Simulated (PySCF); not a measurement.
In(H)(vinyl)(OMe) (C3H7InO), SMILES C=[CH][InH][O]C.

Geometry: B3LYP-D3(BJ)/def2-SVP. The structure was generated by enumeration; whether it is a known compound was not checked. The def2 effective core potentials stand for the cores of In; spin–orbit coupling is left out. Other conformers were not sampled.

Two levels are set side by side: TDA-PBE/def2-SVPD (PySCF) and TDA-CAM-B3LYP/def2-SVPD (PySCF). Vertical, same geometry. The lowest singlet is HOMO−1→LUMO 100 % with PBE and HOMO→LUMO 94 % with the other functional; states are paired by order. Differences are taken from unrounded values.

```
quantity                               TDA-PBE
-------------------------------------  -------
lowest singlet excitation (eV)            3.51
lowest triplet excitation (TDA) (eV)      3.21
first bright state (f over 0.05) (eV)     5.21
its oscillator strength                   0.06
```

**Question.** These are the TDA-PBE values. What does TDA-CAM-B3LYP give? (Estimate from the structure and the level; the computed values follow.)

**Answer.** 
```json
[
 {"quantity": "lowest singlet excitation (eV)", "TDA-CAM-B3LYP": "4.61", "TDA-PBE minus TDA-CAM-B3LYP": "-1.10"},
 {"quantity": "lowest triplet excitation (TDA) (eV)", "TDA-CAM-B3LYP": "4.06", "TDA-PBE minus TDA-CAM-B3LYP": "-0.86"},
 {"quantity": "first bright state (f over 0.05) (eV)", "TDA-CAM-B3LYP": "6.07", "TDA-PBE minus TDA-CAM-B3LYP": "-0.86"},
 {"quantity": "its oscillator strength", "TDA-CAM-B3LYP": "0.14", "TDA-PBE minus TDA-CAM-B3LYP": "-0.07"}
]
```

Functionals without exact exchange tend to place singlet excitations lower, as here. Differences between two approximate levels are no errors against the true value.

Rough cost on one machine, each run with all the roots and properties that it gave: TDA-CAM-B3LYP against TDA-PBE about 4 times.
